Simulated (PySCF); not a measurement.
Here is a job for PySCF.
```python
from pyscf import gto, scf, dft, tdscf

mol = gto.Mole()
mol.atom = '''
    B     0.08513893    0.07479530    0.00422111
    C    -1.16611060   -0.92832764   -0.09116728
    H    -0.89152523   -1.84347027   -0.61260839
    H    -2.01628096   -0.49853093   -0.61526548
    H    -1.50844394   -1.22107957    0.89962718
    O     0.07994256    1.31320768   -0.53870822
    H    -0.72135408    1.56918485   -0.99123148
    O     1.22853741   -0.27134266    0.64098241
    H     1.24073354   -1.14503492    1.02718277
'''
mol.basis = '6-31g'
mol.verbose = 4
mol.build()

mf = dft.RKS(mol)
mf.xc = 'bhandhlyp'
mf.kernel()
td = mf.TDDFT()
td.nstates = 5
td.kernel()
td.analyze()
```

Task: What lowest excitation energy found does BHANDHLYP/6-31G, TDDFT (PySCF) give?

Result: 8.89 eV

Task: Give the dipole moment at the level BHANDHLYP/6-31G, TDDFT.

Result: 3.52 D

Task: Estimate the number of basis functions that BHANDHLYP/6-31G, TDDFT returns for this input.

Result: 46

Task: Give the nuclear repulsion energy at the level BHANDHLYP/6-31G, TDDFT.

Result: 114.7596 Eh

Task: Give the HOMO-LUMO gap at the level BHANDHLYP/6-31G, TDDFT.

Result: 12.71 eV

Task: What is the computed excitation energies found (BHANDHLYP/6-31G, TDDFT)?

Result: 8.89, 9.40, 9.46, 10.08, 10.08 eV

Task: Roughly what does it cost on one core?

Result: about 40 core-seconds (a rough figure).
